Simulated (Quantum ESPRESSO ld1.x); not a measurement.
Results of a calculation; reference values are marked as such.
Task: The aim is neutral radium in [Rn] 7s2. What will ld1.x (Quantum ESPRESSO 7.5) do with this input?

```
 &input
    zed=88.0,
    iswitch=1,
    rel=1,
    dft='PZ',
    config='[Rn] 7s2',
    verbosity='high',
    xmin=-1.0,
    prefix='ld1',
    max_out_wfc=37,
    file_charge='ld1.rho',
 /
```

Result: Refused. The program stops in ld1_readin with "wrong xmin": xmin is refused above -2.

Output (excerpt):

```
     Program LD1 v.7.5 starts

 %%%%%%%%%%%%%%%%%%%%%%%%%%%%%%%%%%%%%%%%%%%%%%%%%%%%%%%%%%%%%%%%%%%%%%%%%%%%%%
     Error in routine ld1_readin (1):
     wrong xmin
 %%%%%%%%%%%%%%%%%%%%%%%%%%%%%%%%%%%%%%%%%%%%%%%%%%%%%%%%%%%%%%%%%%%%%%%%%%%%%%

     stopping ...
```

Run on one thread of a shared host, so times are rough (Intel(R) Xeon(R) Processor @ 2.60GHz): 0.29 s of CPU time, 0.85 s wall.
